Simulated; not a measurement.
Effect of the nuclear size on neutral copernicium, [Rn] 5f14 6d10 7s2. All-electron calculation, Dirac Kohn-Sham, LDA (Slater exchange, Perdew-Wang correlation), spin-unpolarised, spherical densities, finite nucleus; Fermi nuclear charge, rms radius 6.07 fm. Program: a radial shooting solver on a logarithmic mesh with Libxc functionals. The rms radius is varied about that value; shifts are against it.

| rms radius (fm) | total energy shift (eV) | density at nucleus (e/bohr^3) | 1s1/2 shift (meV) | 2s1/2 shift (meV) | 6s1/2 shift (meV) | 6p1/2 shift (meV) | 7s1/2 shift (meV) | 6d5/2 shift (meV) | 7p1/2 (empty) shift (meV) |
|---|---|---|---|---|---|---|---|---|---|
| 5.1609 | -759 | 4.048e+07 | -270000 | -57700 | -288 | -37.4 | -28.6 | 11.5 | 1.28 |
| 5.7802 | -244 | 3.644e+07 | -86900 | -18500 | -92.3 | -12.1 | -9.18 | 3.69 | 0.409 |
| 6.0716 | 0 | 3.482e+07 | 0.000 | 0.000 | 0.000 | 0.000 | 0.000 | 0.000 | 0.000 |
| 6.357 | 240 | 3.336e+07 | 85400 | 18200 | 90.7 | 11.9 | 9.01 | -3.62 | -0.400 |
| 7.3649 | 1090 | 2.909e+07 | 390000 | 82800 | 413 | 54.6 | 41.0 | -16.5 | -1.81 |

Slopes of the eigenvalues against <r^2> in GHz/fm^2, as finite differences over the two radii next to the reference (eigenvalue slopes, not the field-shift constants of lines): 1s1/2 5950000, 2s1/2 1270000, 6s1/2 6320, 6p1/2 828, 7s1/2 628, 6d5/2 -253, 7p1/2 (empty) -28.0.

Timing: 5 timed runs behind this took 0.17 to 0.19 s of wall time each (median 0.18 s), on one thread (processor not recorded).
